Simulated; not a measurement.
Results of a calculation; reference values are marked as such.
Excited configurations of Pu III: one electron is placed in a higher orbital outside [Rn] 5f5. The ground configuration is [Rn] 5f6. Code: a radial shooting solver on a logarithmic mesh with Libxc functionals. Model: non-relativistic Kohn-Sham, PBE, spin-polarised, spherical densities, point nucleus; open shells are filled with parallel spins first (spin-orbit coupling, left out, can overturn this in heavy ions); relativity is left out, which matters for an element this heavy. Excitation = E - E(ground); binding = E(ion) - E, where the ion is the core of charge +3; n* = 3/sqrt(2 binding) in atomic units, and the quantum defect is n - n*.

outer orbital  excitation (eV)  binding (eV)     n*  eigenvalue (eV)
6d                       8.903        19.931  2.479          -15.733
6f                      20.719         8.115  3.885           -6.467
7s                      11.564        17.270  2.663          -14.618
7p                      14.916        13.918  2.966          -11.736
7d                      19.401         9.434  3.603           -7.967
7f                      23.390         5.444  4.742           -4.535

The Delta-SCF ionisation energy is 28.834 eV (NIST Atomic Spectra Database: 21.1 eV, semi-empirical). Self-interaction in the functional shifts the binding energies and quantum defects, so they are the method's values and not measured ones. Relativity is left out here, which matters for elements this heavy. Open shells are spherical and high-spin; term and fine-structure splittings are not resolved.

Run times: 8 timed runs behind this took 0.24 to 0.3 s of wall time each (median 0.26 s), on one thread (processor not recorded).
